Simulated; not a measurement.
`[CH3][SnH]([AlH2])[SiH3]` → `[CH3][SnH2][AlH2]` + `[SiH2]` at 600 K and 1 bar (silylene loss).

Calculated with an electronic-structure code (gas phase, PBE0-D4/def2-TZVP geometries, no zero-point term in ΔE). CCSD(T)/CBS is the MP2 limit (def2-TZVPP, def2-QZVPP) plus CCSD(T) − MP2 in def2-TZVPP, frozen cores. This one scheme is used for every species. def2 core potentials past Kr. For Sn outer-core shells are correlated without core-valence functions, which leaves a few kJ/mol of doubt a bond.

```csv
species,CCSD(T)/CBS energy (Eh),H − E (kJ/mol),S (J/(mol·K))
`[CH3][SnH]([AlH2])[SiH3]`,-788.57268,296.6,558.3
`[CH3][SnH2][AlH2]`,-498.27916,227.8,461.1
`[SiH2]`,-290.19011,52.1,233.9
```

H − E and S are ideal-gas, rigid-rotor, harmonic terms from PBE0-D4/def2-TZVP, for one conformer and one mirror image of each species. 1 Eh = 2625.50 kJ/mol, R = 8.31446 J/(mol·K).

Task: By hand: ΔE, ΔH, ΔS and ΔG.

Result: ΔE = (-498.27916) + (-290.19011) − (-788.57268) = 0.10341 Eh = 271.5 kJ/mol. Δ(H − E) = 227.8 + 52.1 − 296.6 = -16.7, so ΔH = 254.8 kJ/mol. ΔS = 461.1 + 233.9 − 558.3 = 136.7 J/(mol·K). ΔG = 254.8 − 600 × (136.7)/1000 = 172.8 kJ/mol.

Task: By hand: the equilibrium constant, and the temperature at which ΔG would vanish if ΔH and ΔS stayed fixed.

Result: log₁₀ K = −ΔG/(RT ln 10) = -15.0. ΔG = 0 at ΔH/ΔS = 1864 K.

The number of gas molecules changes by +1, which sets the sign of ΔS. A doubt of 5 kJ/mol in ΔE shifts log₁₀ K by 0.4 here. Other conformers and mirror images would add mixing entropy, several J/(mol·K) or more a flexible species. Modes under 60 cm⁻¹, often nearly free rotors, make the harmonic entropy too high. These are equilibria of isolated gas molecules and say nothing of rates. Largest T1 diagnostic: 0.014 (customary marks: 0.02 for closed shells, 0.045 for open ones).

Wall-clock times of runs on species here (3 to 13 atoms): CCSD(T)/def2-QZVPP single point, 2.1 s on 2 threads; MP2/def2-QZVPP single point (2 runs), 24 to 25 s each on 2 to 4 threads; PBE0-D4/def2-TZVP relaxation (3 runs), 1.3 s to 2.5 min each on 2 to 4 threads; PBE0-D4/def2-TZVP vibrational analysis (3 runs), 0.9 s to 3.9 min each on 2 to 4 threads. They ran on Arm Neoverse V1 or Intel Xeon Platinum 8488C (where recorded). Some hosts were shared, so the times are rough. The program was a development build.
